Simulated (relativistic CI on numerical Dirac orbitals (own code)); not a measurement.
## Np⁴⁺: 5d photoemission

Computed with this model: Dirac-Coulomb-Breit CI, KLI orbitals optimised for each configuration, QED by a radiative potential, valence Slater integrals scaled by 0.8, multiplet model of photoemission in the sudden approximation; configurations [Rn] 5f3 → [Xe] 4f14 5d9 5f3 6s2 6p6; 80 K; Lorentzian 0.8 eV and Gaussian 0.6 eV FWHM. Energies are those of the free ion, without screening or charge transfer. The energies are binding energies and can lie tens of eV above those of solids. S is read from ⟨S²⟩ = S(S + 1).

free ion: ground-state S = 1.38, centroid 153.97 eV. Peaks (eV, height): 147.9 (71), 149.2 (100), 154.3 (18), 155.2 (18), 157.4 (47), 160.3 (7), 165.2 (13), 173.3 (12), 175.3 (8).

Strongest unbroadened transitions for free ion:

```csv
Energy (eV),Relative strength
147.62,65.3
147.67,75.1
147.90,59.6
148.03,37.1
148.82,63.9
149.14,71.4
149.16,97.1
149.38,70.7
149.52,50.2
154.14,20.1
156.95,25.5
157.43,46.3
157.53,100.0
164.95,20.9
165.37,29.4
173.08,31.8
173.70,24.0
175.32,24.6
```
